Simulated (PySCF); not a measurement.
A GIAO shielding run with PySCF 2.14.0 with density-fitted response routines (density fitting, non-relativistic, gas phase) on SMILES C=C[CH2][GeH2][C](F)(F)F, C4H7F3Ge:

```
$ OMP_NUM_THREADS=1 python probes_run.py task.json out

{"job": {"kind": "nmr", "xc": "PBE0", "basis": "pcSseg-1"}, "charge": 0, "multiplicity": 1}
C      2.580614    -0.573174     0.205161
C      1.292727    -0.727156    -0.111123
C      0.459286     0.274742    -0.837406
Ge    -0.863461     1.126098     0.336682
C     -2.158552    -0.288519     0.898864
F     -2.806471    -0.795137    -0.162116
F     -3.084603     0.173386     1.747620
F     -1.544323    -1.317067     1.506230
H      3.138651     0.325003    -0.079893
H      3.124198    -1.342131     0.759555
H      0.778044    -1.642754     0.204291
H      1.079014     1.073570    -1.274606
H     -0.110728    -0.192479    -1.657776
H     -0.219847     1.694113     1.609250
H     -1.687000     2.194322    -0.401625
```

Hardware: 1 thread of an Arm Neoverse V1, shared host. The job also computes population analyses, field gradients.

Task: How large is the calculation?

Result: 90 electrons, 195 basis functions and 1085 auxiliary functions.

Task: How long does it take, and how much memory does it need?

Result: 39 s of wall time, with 12 SCF cycles and 5 response iterations; peak memory 1.2 GiB. Times on a shared host scatter by some tens of per cent.

Task: And these other runs on the same molecule and hardware: GIAO shielding at HF/pcSseg-1; spin–spin coupling at B3LYP/pcJ-1 (pcSseg-1 on Ge)?

Result: HF/pcSseg-1: 195 functions, 17 s; B3LYP/pcJ-1 (pcSseg-1 on Ge): 300 functions, 2.3 min.
